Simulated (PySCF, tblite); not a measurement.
Isomers of C6H10OP2, one GFN2-xTB conformer each. Single-point energies are computed at PBE0/pcSseg-1 (PySCF, gas phase, no added dispersion term), electronic only.

| SMILES | GFN2-xTB relative energy (kJ/mol) |
| --- | --- |
| O=P1(CP)C=CCC=C1 | 0.0 |
| PCCPc1ccoc1 | 72.4 |
| C#CC/P=P/CCCO | 243.1 |
| CCP(P)c1ccoc1 | 7.3 |
| PCCPc1ccco1 | 65.8 |
| CP(CP)c1ccco1 | 63.3 |

Conformers: `[O:1]=[P:2]1([CH2:3][PH2:4])[CH:5]=[CH:6][CH2:7][CH:8]=[CH:9]1` with O1–P2–C3–P4 -61°, P2–C3–P4–H 41° and -52°, O1–P2–C5–C6 149°, C5–C6–C7–C8 -32°, C6–C7–C8–C9 32°, O1–P2–C9–C8 -149°; `[PH2:1][CH2:2][CH2:3][PH:4][c:5]1[cH:6][cH:7][o:8][cH:9]1` with H–P1–C2–C3 39° and -54°, P1–C2–C3–P4 59°, C2–C3–P4–C5 164°, C3–P4–C5–C6 77°; `[CH:1]#[C:2][CH2:3]/[P:4]=[P:5]/[CH2:6][CH2:7][CH2:8][OH:9]` with C2–C3–P4–P5 119°, P4–P5–C6–C7 -78°, P5–C6–C7–C8 -172°, C6–C7–C8–O9 63°, C7–C8–O9–H 58°; `[CH3:1][CH2:2][P:3]([PH2:4])[c:5]1[cH:6][cH:7][o:8][cH:9]1` with C1–C2–P3–P4 173°, C2–P3–P4–H 89° and -179°, C2–P3–C5–C6 60°; `[PH2:1][CH2:2][CH2:3][PH:4][c:5]1[cH:6][cH:7][cH:8][o:9]1` with H–P1–C2–C3 76° and 168°, P1–C2–C3–P4 34°, C2–C3–P4–C5 172°, C3–P4–C5–C6 118°; `[CH3:1][P:2]([CH2:3][PH2:4])[c:5]1[cH:6][cH:7][cH:8][o:9]1` with C1–P2–C3–P4 179°, P2–C3–P4–H -45° and 48°, C1–P2–C5–C6 -6°.

**Question.** What does PBE0/pcSseg-1 give for the same structures?

**Answer.** 
```tsv
SMILES	PBE0/pcSseg-1 E (Eh)	PBE0/pcSseg-1 (kJ/mol)	GFN2-xTB (kJ/mol)	point group
O=P1(CP)C=CCC=C1	-991.87549	0.0	0.0	C1
CCP(P)c1ccoc1	-991.87507	1.1	7.3	C1
CP(CP)c1ccco1	-991.86559	26.0	63.3	C1
PCCPc1ccoc1	-991.85469	54.6	72.4	C1
PCCPc1ccco1	-991.84548	78.8	65.8	C1
C#CC/P=P/CCCO	-991.80126	194.9	243.1	C1
```

Both levels put the same isomer lowest; measured from each level's own lowest isomer, the values differ by up to 48.2 kJ/mol (C#CC/P=P/CCCO: 243.1 against 194.9). As drawn, the lowest has a P=O bond and a C=C bond outside aromatic rings, which the highest lacks; the highest has a C≡C bond and an O–H bond, which the lowest lacks. Neighbours about 10 kJ/mol apart or less (O=P1(CP)C=CCC=C1 and CCP(P)c1ccoc1) can change places with a better method, another conformer or zero-point energy.

**Question.** Which frontier levels, dipoles and rotational constants go with these structures?

**Answer.** 
| SMILES | HOMO (eV, PBE0/pcSseg-1) | LUMO (eV) | dipole (D) | A, B, C (MHz) |
| --- | --- | --- | --- | --- |
| O=P1(CP)C=CCC=C1 | -7.15 | -1.01 | 5.08 | 1929, 857.1, 765.9 |
| CCP(P)c1ccoc1 | -6.47 | -0.06 | 0.71 | 1577, 892.0, 685.2 |
| CP(CP)c1ccco1 | -6.36 | -0.23 | 2.21 | 1601, 912.5, 641.3 |
| PCCPc1ccoc1 | -6.48 | 0.05 | 1.76 | 4029, 453.3, 447.3 |
| PCCPc1ccco1 | -6.00 | -0.13 | 2.13 | 3971, 521.7, 489.0 |
| C#CC/P=P/CCCO | -7.08 | -2.65 | 1.71 | 4515, 383.8, 375.7 |

**Question.** What happens when harmonic zero-point energies from GFN2-xTB frequencies are added?

**Answer.** 
| SMILES | ZPE (kJ/mol) | electronic (kJ/mol) | with ZPE (kJ/mol) |
| --- | --- | --- | --- |
| O=P1(CP)C=CCC=C1 | 369.9 | 0.0 | 0.0 |
| CCP(P)c1ccoc1 | 373.7 | 1.1 | 4.9 |
| CP(CP)c1ccco1 | 369.8 | 26.0 | 25.9 |
| PCCPc1ccoc1 | 368.6 | 54.6 | 53.3 |
| PCCPc1ccco1 | 368.5 | 78.8 | 77.3 |
| C#CC/P=P/CCCO | 379.3 | 194.9 | 204.3 |

The zero-point energies span 10.8 kJ/mol. The order is unchanged.

**Question.** As an exercise, what shares would exp(−E/RT) give at 500 K from these electronic energies alone (no entropy, no degeneracies)?

**Answer.** RT = 4.157 kJ/mol: O=P1(CP)C=CCC=C1 56.6 %, CCP(P)c1ccoc1 43.3 %, CP(CP)c1ccco1 0.1 %, PCCPc1ccoc1 under 0.1 %, PCCPc1ccco1 under 0.1 %, C#CC/P=P/CCCO under 0.1 %.

Wall times with 19 atoms in the input, where recorded: PBE0/pcSseg-1 NMR shielding in PySCF (6 runs), 43 s to 2.4 min each. They ran on one thread of Arm Neoverse V1 (where recorded). Each time covers all that its run computed. Some hosts were shared with other jobs, which can slow a run.
